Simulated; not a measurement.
`CCOB(F)Cl` + `C[S][InH2]` → `CSB(F)Cl` + `CC[O][InH2]`  (redistribution)

Calculated with an electronic-structure code (gas phase, PBE0-D4/def2-TZVP geometries, no zero-point term in ΔE). CBS: MP2 limit from def2 TZ/QZ plus the TZ coupled-cluster correction, frozen cores. DFT in def2-TZVPP. Elements past krypton have def2 core potentials. For In outer-core shells are correlated without core-valence functions, which leaves a few kJ/mol of doubt a bond. Each species was taken in one conformer, which may not be the lowest.

`CCOB(F)Cl`:

```xyz
11

C     1.015    0.189    1.006
C     0.600    0.357   -0.434
O    -0.232   -0.723   -0.849
B    -1.563   -0.732   -0.782
F    -2.208   -1.814   -1.177
Cl   -2.526    0.628   -0.196
H     1.519   -0.768    1.154
H     0.148    0.234    1.669
H     1.703    0.989    1.290
H     0.076    1.304   -0.584
H     1.467    0.335   -1.097
```

`C[S][InH2]`:

```xyz
8

C     0.167   -0.323    1.405
S    -0.100   -1.308   -0.103
In   -0.221    0.333   -1.815
H    -0.655   -0.508    2.097
H     0.218    0.744    1.192
H     1.101   -0.637    1.870
H    -0.037    1.942   -1.241
H    -0.473   -0.244   -3.405
```

`CSB(F)Cl`:

```xyz
8

C    -0.028   -0.741    1.059
S     1.011    0.513    0.267
B     0.074    0.873   -1.207
F    -1.071    0.268   -1.474
Cl    0.680    2.063   -2.341
H     0.474   -1.022    1.984
H    -1.012   -0.336    1.291
H    -0.128   -1.617    0.422
```

`CC[O][InH2]`:

Cartesian coordinates in Å:
```
C 0.174 -0.107 1.299
C -0.893 -0.634 0.365
O -0.747 -0.275 -0.978
In 0.673 0.755 -1.910
H 0.205 0.987 1.290
H -0.025 -0.426 2.326
H 1.166 -0.476 1.021
H -0.917 -1.732 0.435
H -1.876 -0.282 0.713
H 0.242 0.846 -3.558
H 1.997 1.344 -1.003
```

CCSD(T)/CBS gives +125.7 kJ/mol.

Another level gave +118.4 kJ/mol. Which?
A. PBE/def2-TZVPP
B. r2SCAN-D4/def2-TZVPP
C. PBE0/def2-TZVPP
D. r2SCAN0/def2-TZVPP

A. PBE 118.4, PBE0 129.8, r2SCAN0 133.9, r2SCAN-D4 124.3 kJ/mol.

Largest T1 diagnostic among the species: 0.016.

Leaving LDA and LC-ωPBE aside and taking each functional with its dispersion term where it has one, the values, not all of them listed here, spread over 26.2 kJ/mol, from revPBE-D4 to BHLYP-D4. LDA lies +8.1 kJ/mol from PBE without D4. From PBE to PBE0 (25 % exact exchange), in def2-TZVPP and without D4, ΔE moves by +11.4 kJ/mol. At CCSD(T), def2-SVP lies +10.0 kJ/mol from the extrapolated value and def2-TZVPP +3.0 kJ/mol.

CCSD(T)/CBS has its own doubt, a few kJ/mol and more with outer-core shells, so smaller differences from it don't rank the levels.

Wall times of runs on species here (8 to 11 atoms): revPBE-D4/def2-TZVPP single point (4 runs), 2.1 to 4.1 s each on 2 to 4 threads; LC-wPBE/def2-TZVPP single point (2 runs), 4.1 to 5.5 s each on 2 threads; BHLYP-D4/def2-TZVPP single point (4 runs), 2.9 to 6.5 s each on 2 to 4 threads; CCSD(T)/def2-SVP single point (4 runs), 6.5 to 11 s each on 2 to 4 threads; PBE0-D4/def2-TZVP relaxation (4 runs), 29 s to 1.8 min each on 2 to 4 threads; PBE0-D4/def2-TZVP vibrational analysis (4 runs), 2.6 to 5.3 min each on 2 to 4 threads. The processor was AMD EPYC 7B13 (where recorded). Some hosts were shared, so the times are rough. The program was a development build.
